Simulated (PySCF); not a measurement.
Removing an electron from `C[SiH](C)n1ncc([SiH3])n1`

Species: C4H11N3Si2.
SMILES with atom numbers: `[CH3:1][SiH:2]([CH3:3])[n:4]1[n:5][cH:6][c:7]([SiH3:8])[n:9]1` (hydrogens: H10, H11, H12 on C1; H13 on Si2; H14, H15, H16 on C3; H17 on C6; H18, H19, H20 on Si8)

Geometry (PBE0-D3(BJ)/def2-SVP, Å), atoms numbered from 1 in this order:
```xyz
20
C4H11N3Si2 angstrom
C     -2.7974   -1.1898   -0.4076
Si    -1.7785    0.3582   -0.5844
C     -1.9448    1.5784    0.8104
N     -0.0450   -0.1767   -0.5773
N      0.3534   -1.2534   -1.2398
C      1.6631   -1.2924   -1.0489
C      2.0404   -0.1898   -0.2462
Si     3.7106    0.3475    0.4020
N      0.9227    0.4911    0.0260
H     -2.6160   -1.6643    0.5688
H     -3.8719   -0.9632   -0.4906
H     -2.5277   -1.9080   -1.1962
H     -2.0050    1.0037   -1.9105
H     -1.1767    2.3605    0.7229
H     -2.9384    2.0527    0.7944
H     -1.8106    1.0781    1.7812
H      2.2760   -2.0834   -1.4777
H      3.7510    0.2741    1.8928
H      4.0177    1.7456   -0.0207
H      4.7445   -0.5746   -0.1572
```

Level: PBE0/def2-SVPD (PySCF). Frontier orbitals with their largest atomic shares (Löwdin; up to four atoms above 4 %):

```
orbital  ε (eV)                           main atoms
 HOMO−3   -8.91   N5 24 %, N9 20 %, C7 16 %, C6 12 %
 HOMO−2   -8.45     N9 42 %, N5 37 %, C7 5 %, C6 5 %
 HOMO−1   -8.38   N5 32 %, N9 31 %, C6 14 %, N4 10 %
   HOMO   -7.70                                    ?
   LUMO   -0.59   N9 25 %, N4 18 %, N5 16 %, C7 13 %
 LUMO+1    0.52  Si2 16 %, Si8 14 %, C3 12 %, C1 9 %
 LUMO+2    0.65  C6 26 %, N5 17 %, C7 15 %, Si8 12 %
```

Problem. What vertical ionisation energy does ΔSCF give, and how far is −ε(HOMO) from it?

Solution. ΔSCF: 9.37 eV (904 kJ/mol; threshold wavelength 132 nm); ⟨S²⟩ of the doublet left behind is 0.773, against 0.75 for a pure doublet. −ε(HOMO) is 7.70 eV, 1.67 eV below it. In exact Kohn–Sham theory the two would be equal; PBE0 (global hybrid, 25 % exact exchange) falls short of its own ΔSCF value by 18 %. Holes in the HOMO−1 and HOMO−2 were tried too where these lie within 1.2 eV of the HOMO; the lowest converged state counts.

Problem. On which atoms does the HOMO lie?

Solution. C7 (substituted aromatic carbon) 24 %, N4 (pyrrole-type nitrogen) 24 %, C6 (aromatic CH next to a ring nitrogen) 19 %, N9 (pyridine-type nitrogen) 6 %, so no atom holds as much as 40 %. The HOMO−1 lies 0.68 eV lower.

Problem. What kinetic energy would electrons from this vertical process carry with He II light (40.814 eV)?

Solution. 40.81 − 9.37 = 31.44 eV.

Problem. With α = 121.8 au, estimate the like-pair dispersion coefficient by London's formula C6 = (3/4)α²I.

Solution. I = 0.3443 Eh, so C6 ≈ 3830 au, a rough estimate.

One conformer (not necessarily the lowest) at the PBE0-D3(BJ)/def2-SVP geometry, without solvent, vibrations or thermal averaging.

Run time: the TDDFT PBE0/def2-SVPD run behind this (20 atoms in its input) took 7.5 min (wall time) on one thread of Arm Neoverse V1, with a peak memory of 1.1 GiB. The host was shared with other jobs, which can slow a run.
